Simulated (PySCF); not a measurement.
Shieldings and the share of exact exchange

Molecule: `[GeH3][c]1ccco1`, C4H6GeO.

Atoms are numbered as in `[GeH3:1][c:2]1[cH:3][cH:4][cH:5][o:6]1`; H(Xn) means a hydrogen on atom n.

GIAO shieldings (ppm, equivalent atoms averaged) in PySCF 2.14 on the PBE0-D3(BJ)/def2-SVP geometry, basis pcSseg-1, gas phase, non-relativistic:

| functional | exact exchange (%) | σ(Ge1) | σ(O6) |
| --- | --- | --- | --- |
| BLYP | 0 | 1514.9 | 0.9 |
| BP86 | 0 | 1528.1 | 5.3 |
| PBE | 0 | 1534.6 | 4.4 |
| PBE0 | 25 | 1584.0 | 11.0 |
| mPW1PW91 | 25 | 1575.8 | 10.6 |
| BHandHLYP | 50 | 1617.1 | 17.0 |
| HF | 100 | 1714.2 | 41.7 |

Question: Fit each shielding as a line in the percentage of exact exchange.

Answer: σ(Ge1) = 1527.8 + 1.87 x (rms 6.8 ppm); σ(O6) = 2.5 + 0.37 x (rms 2.3 ppm). The functionals also differ in their semilocal parts, which the line can't hold; Hartree–Fock has no correlation at all.

Question: What does the line predict for B3LYP (20 %), and what does the run give?

Answer: σ(Ge1): 1565.2 predicted, 1555.8 computed; σ(O6): 9.9 predicted, 6.3 computed ppm.

Cost: 8 timed runs behind this (inputs of 12 atoms) needed 8 to 23 s of wall time each (median 16 s), on one thread (processor not recorded). Among them: HF/pcSseg-1 NMR shielding, 8 s; B3LYP/pcSseg-1 NMR shielding, 16 s; PBE/pcSseg-1 NMR shielding, 23 s; BP86/pcSseg-1 NMR shielding, 23 s. The times give a sense of scale, and aren't a controlled comparison.
